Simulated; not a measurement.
Calculated with an electronic-structure code (gas phase, PBE0-D4/def2-TZVP geometries, no zero-point term in ΔE). CCSD(T)/CBS is the MP2 limit (def2-TZVPP, def2-QZVPP) plus CCSD(T) − MP2 in def2-TZVPP, frozen cores. This one scheme is used for every species. Functionals use def2-TZVPP. B3LYP here is the variant with VWN-RPA as its local correlation; programs differ in this. One conformer a species, not always the lowest.

`FCO[SiH2]BCl` + NH₃ → `NBCl` + `FCO[SiH3]`  (cleavage of the B–Si bond)

Task: Is it downhill or uphill in electronic energy at CCSD(T)/CBS, and by how much? (An estimate is asked.)

Result: The calculation gave: Downhill: ΔE = -37.3 kcal/mol.

Task: What do these levels give: B3LYP-D4, PBE0, HF/def2-TZVPP, MP2/def2-TZVPP, MP2/def2-QZVPP, CCSD/CBS(def2)? (An estimate is asked.)

Result: Computed: B3LYP-D4 -38.4, PBE0 -37.8, HF/def2-TZVPP -41.1, MP2/def2-TZVPP -39.5, MP2/def2-QZVPP -39.2, CCSD/CBS(def2) -37.7 kcal/mol.

Largest T1 diagnostic among the species: 0.013.

The D4 term adds +1.1 kcal/mol with B3LYP and +0.7 kcal/mol with PBE0; it sums over pairs of atoms, weighted by their polarisabilities, and B3LYP, whose exchange is more repulsive, gets the larger term. From PBE to PBE0 (25 % exact exchange), in def2-TZVPP and without D4, ΔE moves by −1.0 kcal/mol.

Wall times of runs on species here (4 to 11 atoms): PBE0-D4/def2-TZVPP single point (4 runs), 0.46 to 3.8 s each on 2 to 4 threads; PBE0-D4/def2-TZVP vibrational analysis (3 runs), 7.5 s to 2 min each on 2 threads. They ran on various AMD EPYC, Arm Neoverse and Intel Xeon processors (where recorded). Some hosts were shared with other jobs. The program was a development build.
